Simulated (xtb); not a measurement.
H2Be (SMILES [BeH2]), singlet, from a rough starting geometry (GFN-xTB shapes and energies of metal compounds can be far from the true ones).

xtb was given this input:
```
$ xtb mol.xyz --gfn 2 --opt vtight --json

# file mol.xyz
3

Be     0.00026797    -0.00156426     0.03619902
H      0.51823149    -0.70726887     0.88276727
H     -0.53690412     0.66861380    -0.94423706
```

What does this run give for the HOMO-LUMO gap, total energy at the end of the optimisation, dipole moment?


| Item | Result |
|---|---|
| HOMO-LUMO gap | 6.06 eV |
| total energy at the end of the optimisation | -1.7168 Eh |
| dipole moment | 0.00 D |
